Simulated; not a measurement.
# A barrier at the coupled-cluster level

Start structure (SiH4Cl2O, closed shell), relaxed at PBE0-D4/def2-TZVP:

```xyz
8
angstrom
Si -0.3420 -0.7130 -0.7170
H 1.0677 -1.0448 -0.4613
Cl -1.0349 -2.1127 -2.0539
Cl -1.4367 -0.9314 1.0072
H -0.6084 0.6031 -1.3165
H 1.2648 0.9394 1.6007
O 0.8997 1.3476 0.8112
H 0.1899 1.9118 1.1295
```

The step: SiH₂Cl₂ ([Cl][SiH2][Cl]) + H₂O → SiH₂Cl₂O ([OH][SiH]([Cl])[Cl]) + H₂; bonds formed: Si1–O7, H2–H6; bonds broken: Si1–H2, H6–O7. Program: an electronic-structure code. Basis: def2-TZVPP and def2-QZVPP. Cores are frozen in the correlated methods. Extrapolation: Hartree–Fock as exp(−7.88 √X), correlation as X^−2.97. Energies below are by CCSD(T) at an estimated basis limit (MP2 extrapolated from triple and quadruple zeta, plus CCSD(T) − MP2 in triple zeta).

(1) What are the electronic barrier and the energy of the step, from the start structure to the end structure? (To be estimated.)

No T1 diagnostic of these runs exceeds 0.011.

Answers

(1) The calculation gives: Barrier 168.1 kJ/mol; step energy -79.4 kJ/mol (downhill); reverse barrier, their difference, 247.4 kJ/mol. Barrier and step energy count from the start structure, the reverse barrier from the end structure.

The saddle point: One imaginary mode of 1333i cm⁻¹.
| pair | start (Å) | saddle (Å) | end (Å) |
| --- | --- | --- | --- |
| Si1–O7 | 2.85 | 1.83 | 1.62 |
| H2–H6 | 2.87 | 1.10 | 0.75 |
| Si1–H2 | 1.47 | 1.68 | 4.02 |
| H6–O7 | 0.96 | 1.16 | 3.06 |

Zero-point energy (harmonic, PBE0-D4): ZPE is 115.5 kJ/mol at the start and 109.4 kJ/mol at the saddle, so the barrier goes from 168.1 to 161.8 kJ/mol.

Labels in which every atom is bracketed show which atoms are joined, not bond orders.

For scale, one of the runs: CCSD(T)/def2-TZVPP, 213 basis functions (an equivalent command: `dft run in.yaml --threads 4`). Time: 46 s of wall clock on 4 CPU threads; the host was shared. Peak host memory: 2.8 GiB.
